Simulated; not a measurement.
Species: No XVII. Configuration: [Hg] 5f6. Calculated with a radial shooting solver on a logarithmic mesh with Libxc functionals: scalar-relativistic Kohn-Sham, exchange-only LDA, spin-polarised, spherical densities, point nucleus; open shells are filled with parallel spins first (spin-orbit coupling, left out, can overturn this in heavy ions). Some entries of the table are withheld. Estimate them.

orbital,occ.,eigenvalue (eV),<r> (bohr),<1/r> (bohr^-1)
1s down,1,-150693.4,0.01158,151.3
1s up,1,-150693.4,0.01158,151.3
2s up,1,-29622.97,0.04859,35.65
2s down,1,-29622.88,0.04859,35.65
2p up,3,-23577.01,0.04693,27.62
2p down,3,-23576.93,0.04693,27.62
3s up,1,-7956.507,0.1259,12.95
3s down,1,-7955.090,0.1259,12.95
3p up,3,-6319.312,0.1329,10.74
3p down,3,-6317.807,0.1329,10.75
3d up,5,-5137.098,0.1216,9.830
3d down,5,-5135.861,0.1216,9.832
4s up,1,-2377.378,0.2697,5.678
4s down,1,-2376.338,0.2698,5.678
4p up,3,-1845.316,0.2959,4.817
4p down,3,-1844.332,0.2958,4.817
4d up,5,-1394.941,0.3054,4.342
4d down,5,-1393.842,0.3053,4.343
4f up,7,-945.9274,0.2938,4.005
4f down,7,-944.4201,0.2936,4.006
5s up,1,-794.7168,0.5403,2.662
5s down,1,-790.2756,0.5391,2.671
5p up,3,(1),0.6110,2.259
5p down,3,(2),0.6096,2.266
5d up,5,-459.2549,0.6867,1.944
5d down,5,-453.3783,0.6854,1.950
6s up,1,-343.8456,1.035,1.320
6s down,1,-338.4652,1.040,1.312
5f up,6,-304.8514,0.8073,1.588
5f down,0,-298.7901,0.8082,1.589

Answer. 
(1) 5p up eigenvalue (eV): -619.8799
(2) 5p down eigenvalue (eV): -614.5310

Run time: the calculation behind this took 0.36 s on one thread (processor not recorded).
